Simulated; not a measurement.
Program: an electronic-structure code.

Input:

```yaml
crystal:
  lattice:
    - [0.0, 5.43, 5.43]
    - [5.43, 0.0, 5.43]
    - [5.43, 5.43, 0.0]
  atoms:
    - { symbol: Si, position: [0.00256406, 0.00139136, -0.0065768] }
    - { symbol: Si, position: [0.12803968, 0.12745697, 0.12196996] }
    - { symbol: Si, position: [0.00205954, 0.0014552, 0.50201918] }
    - { symbol: Si, position: [0.12541376, 0.12400085, 0.6247693] }
    - { symbol: Si, position: [-0.00124434, 0.49965056, 0.00045236] }
    - { symbol: Si, position: [0.12860072, 0.62106741, 0.12170525] }
    - { symbol: Si, position: [0.00257336, 0.49261399, 0.50203484] }
    - { symbol: Si, position: [0.12815777, 0.62126913, 0.62804359] }
    - { symbol: Si, position: [0.50052245, -0.0015185, 0.00039942] }
    - { symbol: Si, position: [0.62244061, 0.1274343, 0.12206709] }
    - { symbol: Si, position: [0.49406362, 0.00149497, 0.50217423] }
    - { symbol: Si, position: [0.62208914, 0.12759156, 0.62804357] }
    - { symbol: Si, position: [0.50106946, 0.4996394, 0.00055663] }
    - { symbol: Si, position: [0.62512679, 0.62468503, 0.12505451] }
    - { symbol: Si, position: [0.50066473, 0.49975458, 0.49873804] }
    - { symbol: Si, position: [0.6222981, 0.62125188, 0.62815402] }
    - { symbol: Si, position: [0.87549767, 0.87373962, 0.37490032] }
basis:
  ecutwfc: 420.0
kpoints:
  mp_grid: { grid: [2, 2, 2] }
hamiltonian:
  xc: pbe
  pseudopotentials: { kind: paw, paw: { folder: soft_1 } }
scf:
  occupations: { method: gaussian, width: 0.02 }
  lower_state_search: "off"
  max_iter: 82
neb:
  images: 2
  f_tol: 0.05
  max_iterations: 8
  order_check: false
  climbing: false
  final_atoms:
    - { symbol: Si, position: [3.777e-05, 4.535e-05, -0.00020232] }
    - { symbol: Si, position: [0.12452405, 0.12452387, 0.12453982] }
    - { symbol: Si, position: [0.00305436, 0.00304283, 0.49684064] }
    - { symbol: Si, position: [0.12466523, 0.12466484, 0.62600605] }
    - { symbol: Si, position: [0.00290131, 0.49689892, 0.00324773] }
    - { symbol: Si, position: [0.12455499, 0.6263193, 0.12457089] }
    - { symbol: Si, position: [0.00310759, 0.4970381, 0.49686892] }
    - { symbol: Si, position: [0.1312191, 0.62294607, 0.62287907] }
    - { symbol: Si, position: [0.49689687, 0.00289484, 0.00325283] }
    - { symbol: Si, position: [0.62630958, 0.12455813, 0.12457429] }
    - { symbol: Si, position: [0.49703571, 0.00310157, 0.49687197] }
    - { symbol: Si, position: [0.62295952, 0.13117517, 0.62289525] }
    - { symbol: Si, position: [0.49692944, 0.49693493, 0.00330254] }
    - { symbol: Si, position: [0.62245383, 0.62245647, 0.13261323] }
    - { symbol: Si, position: [0.49978855, 0.49974643, 0.50112786] }
    - { symbol: Si, position: [0.62310148, 0.6231022, 0.62304788] }
    - { symbol: Si, position: [0.7497611, 0.74971673, 0.75122958] }
  spring: -5.0
```

Command:

```bash
$ dft run input.yaml --threads 1 --pin off --max-ram 3072MiB --backend cpu --events-out ev --progress --plain --runs-dir out
```

Question: What does the program answer?

Answer: The program refused the input.

```
Error: invalid value for `neb.spring`: must be finite and > 0; got -5 eV/Å²
```

Time and hardware: a run of the PBE path search behind this (17 atoms in its input) lasted 0.02 s of wall time on one thread of Arm Neoverse V2. The host was shared, so the time is rough. The program was a development build.
